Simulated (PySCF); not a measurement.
This PySCF input asks for the NMR shieldings of SMILES [F][Al]([Cl])[c]1c[c+]1C1CCC1, [C$_{7}$H$_{8}$AlClF]+; the geometry comes from GFN2-xTB.

```python
import basis_set_exchange as bse
import numpy as np
from pyscf import gto, dft
from pyscf.prop import nmr

atoms = """
F     1.255191    1.730025   -2.067360
Al    2.532772    0.729250   -1.854927
Cl    4.253250    0.407866   -2.800759
C     1.933807   -0.224265   -0.166912
C     1.988042   -0.709318    1.120359
C     0.767608   -0.708686    0.479001
C    -0.644604   -0.858177    0.403830
C    -1.300494    0.534076    0.758573
C    -1.778584    0.676125   -0.688042
C    -1.240031   -0.725602   -1.012147
H     2.573846   -0.919969    1.986863
H    -1.010902   -1.675841    1.024537
H    -2.091864    0.410473    1.491774
H    -0.608845    1.298537    1.103581
H    -2.853140    0.785798   -0.798711
H    -1.282928    1.473000   -1.234849
H    -0.491670   -0.753260   -1.806457
H    -2.010213   -1.463714   -1.214772
"""
names = dict.fromkeys(["F", "Al", "Cl", "C", "H"], "pcSseg-1")
basis = {el: gto.basis.parse(bse.get_basis(n, elements=[el], fmt="nwchem")) for el, n in names.items()}
mol = gto.M(atom=atoms, basis=basis, charge=1, verbose=0)
mf = dft.RKS(mol, xc="PBE0")
mf.grids.level = 2
mf.grids.alignment = dft.numint.BLKSIZE   # the property module wants whole blocks of grid points
mf.conv_tol = 1e-9
mf.kernel()

calc = nmr.RKS(mf)   # GIAO
C = mf.mo_coeff
Co = C[:, mf.mo_occ > 0]
resp = mf.gen_response(singlet=True, hermi=2)
def vind(x):   # induced exchange potential for any number of trial vectors
    d = np.einsum("pi,xij,qj->xpq", C, 2 * x.reshape(-1, C.shape[1], Co.shape[1]), Co, optimize=True)
    return np.einsum("xpq,pi,qj->xij", resp(d - d.transpose(0, 2, 1)), C, Co, optimize=True).ravel()
mo1, _ = nmr.rhf.solve_mo1(calc, with_cphf=vind)
sigma = calc.kernel(mo1)
for i, s in enumerate(sigma):   # ppm
    w = np.linalg.eigvalsh((s + s.T) / 2)
    print("%2d %-2s iso %8.1f  s11 %8.1f  s22 %8.1f  s33 %8.1f" % (i, mol.atom_pure_symbol(i), w.mean(), *w))
```

**Question.** Give the expected output.

**Answer.** 
```
 0 F  iso    311.1  s11    230.6  s22    304.2  s33    398.5
 1 Al iso    451.2  s11    373.8  s22    393.2  s33    586.6
 2 Cl iso    952.1  s11    845.1  s22    924.1  s33   1087.3
 3 C  iso    -14.9  s11   -189.2  s22    -74.1  s33    218.8
 4 C  iso      1.1  s11   -111.1  s22    -73.1  s33    187.5
 5 C  iso    -25.7  s11   -178.7  s22    -87.5  s33    189.1
 6 C  iso    153.2  s11    132.1  s22    150.0  s33    177.4
 7 C  iso    150.8  s11    127.3  s22    143.0  s33    182.0
 8 C  iso    170.0  s11    158.6  s22    166.3  s33    185.0
 9 C  iso    160.6  s11    148.7  s22    157.7  s33    175.5
10 H  iso     21.1  s11     17.5  s22     22.1  s33     23.9
11 H  iso     27.2  s11     22.5  s22     25.7  s33     33.2
12 H  iso     28.0  s11     24.3  s22     25.9  s33     33.7
13 H  iso     29.8  s11     27.0  s22     27.8  s33     34.6
14 H  iso     29.0  s11     25.2  s22     26.1  s33     35.6
15 H  iso     28.8  s11     24.4  s22     28.3  s33     33.6
16 H  iso     29.0  s11     25.2  s22     28.2  s33     33.8
17 H  iso     28.4  s11     25.3  s22     25.6  s33     34.2
```

These numbers come from an equivalent density-fitted implementation of the same equations, which agrees with the script to about 0.01 ppm for H and up to a few tenths of a ppm for heavy atoms, so last digits may differ.

Size and cost of the density-fitted run: 224 basis functions, 120 s wall time on 1 thread of an AMD EPYC, shared host; peak memory 0.99 GiB.
